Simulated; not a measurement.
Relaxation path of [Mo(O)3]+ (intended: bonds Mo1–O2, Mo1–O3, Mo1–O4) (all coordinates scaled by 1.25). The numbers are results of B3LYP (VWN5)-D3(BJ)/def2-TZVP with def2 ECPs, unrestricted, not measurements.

```xyz
4

Mo     0.0000     0.0000     0.0000
O     -1.4115    -1.4917    -0.1709
O     -0.0940     1.6529    -1.2271
O      1.5055    -0.1612     1.3980
```
Charge +1, spin multiplicity 2.

Energy above the end point at the optimiser's evaluations (trial steps that it rejected included):

(evaluation, kcal/mol): (1, 107.39); (2, 39.40); (3, 13.75); (4, 12.88); (5, 2.27); (6, 0.87); (7, 0.02); (8, 0.00); (9, 0.00)

Distances along the way (Å):

```json
[
 {"evaluation": "1", "Mo1–O2": "2.06", "Mo1–O3": "2.06", "Mo1–O4": "2.06"},
 {"evaluation": "2", "Mo1–O2": "1.87", "Mo1–O3": "1.87", "Mo1–O4": "1.87"},
 {"evaluation": "4", "Mo1–O2": "1.60", "Mo1–O3": "1.60", "Mo1–O4": "1.75"},
 {"evaluation": "5", "Mo1–O2": "1.67", "Mo1–O3": "1.67", "Mo1–O4": "1.80"},
 {"evaluation": "7", "Mo1–O2": "1.66", "Mo1–O3": "1.66", "Mo1–O4": "1.88"},
 {"evaluation": "9", "Mo1–O2": "1.66", "Mo1–O3": "1.66", "Mo1–O4": "1.88"}
]
```

Outcome: the intended bonds are there; first-order saddle, 210i cm⁻¹ (C2v). Spin–orbit coupling is left out, which matters for heavy atoms. The multiplicity was held at 2; other spin states were not compared, and one may lie lower. Following the imaginary mode down leads 13.2 kcal/mol lower, to a minimum (same bonds; Cs). <S²> = 0.76 at the saddle and 0.77 at the minimum.
